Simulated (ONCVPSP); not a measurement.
**Cutoff test, beryllium, ONCV**

beryllium (Be), optimised norm-conserving Vanderbilt (ONCV), made with ONCVPSP 4.0.1 (PBE, scalar-relativistic). Core [He], reference 2s2. Waves: 2s: rc 1.95 bohr, ncon 4, nbas 7, qcut 3.5 1/bohr, 3 projectors, debl 2.1 Ha; p scattering state at 0.23 Ha: rc 1.60 bohr, ncon 3, nbas 6, qcut 5.9 1/bohr, 3 projectors, debl 2.4 Ha; d scattering state at 0.25 Ha: rc 1.65 bohr, ncon 3, nbas 6, qcut 7.6 1/bohr, 2 projectors, debl 1.7 Ha. Local part: polynomial inside 1.00 bohr (lpopt 5, dvloc0 0 Ha). Core correction: Teter function, parameters optimised by the program.

In the p channel the program set the typed energies aside and used 0.050, 2.450, 4.850 Ha.

**Question.** For each optimised wave give the share of its norm inside rc, the residual kinetic energy above qcut (Ha) and the cutoffs (Ha) for errors of 10, 1, 0.1 and 0.01 mHa per electron.

**Answer.**

```tsv
wave	norm inside rc	residual KE	10 mHa	1 mHa	0.1 mHa	0.01 mHa
2s	0.318	4.5e-04	2.4	5.3	14.6	29.7
s projector 2	0.137	8.0e-03	5.9	9.7	31.1	39.6
s projector 3	0.137	1.1e-01	9.2	19.6	50.1	62.2
p projector 1	0.336	3.3e-05	7.3	11.9	15.6	37.0
p projector 2	0.140	6.9e-04	12.1	16.8	31.4	58.1
p projector 3	0.127	4.7e-03	15.3	20.9	36.6	63.5
d projector 1	0.013	2.3e-09	1.2	2.8	6.2	12.1
d projector 2	0.189	4.3e-07	5.7	12.0	17.6	23.1
```

The occupied waves need 5.3 Ha and 15 Ha for 1 and 0.1 mHa. The cutoffs count occupied waves only; projector 3 of the p channel, the hardest unoccupied one, needs 21 Ha at the loose tolerance.

Timing: the ONCVPSP run behind this took 2.8 s (wall time) on one thread (processor not recorded).
